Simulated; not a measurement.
Ge III, configuration [Ar] 3d10 4s2 (the NIST ground configuration). All-electron calculation, scalar-relativistic Kohn-Sham, r2SCAN, spin-polarised, spherical densities, finite nucleus; meta-GGA in the generalised Kohn-Sham scheme; Fermi nuclear charge, rms radius 4.0742 fm. Program: a radial shooting solver on a logarithmic mesh with Libxc functionals.

Normalised radial functions P(r) = r R(r), r in bohr:

```
   r/bohr * 3p, o 3d (the largest magnitude, 1.34, reaches the edge; | marks zero, & curves that meet)
 0.003451                             &
 0.004494                             &
 0.005852                             &
  0.00762                             &
 0.009922                             o*
  0.01292                             o*
  0.01682                             o *
  0.02191                             o  *
   0.0283                             o   *
  0.03685                             o     *
  0.04798                             |o      *
  0.06247                             |o         *
  0.08135                             | o          *
   0.1059                             |   o         *
   0.1379                             |     o      *
   0.1796                             |       * o
   0.2339                             *             o
   0.3045                 *           |                  o
   0.3965       *                     |                     o
   0.5163  *                          |                      o
   0.6723    *                        |                     o
   0.8755           *                 |                 o
     1.14                   *         |            o
    1.484                         *   |       o
    1.933                            *|   o
    2.517                             * o
    3.277                             &
    4.267                             &
    5.557                             &
```

3p: eigenvalue -138.96 eV, 1 radial node at r = 0.231 bohr, <r> = 0.646 bohr, 90 % of the charge inside 0.993 bohr. 3d: eigenvalue -49.996 eV, 0 radial nodes, <r> = 0.730 bohr, 90 % of the charge inside 1.23 bohr.

The calculation behind this took 0.22 s on one thread (processor not recorded).
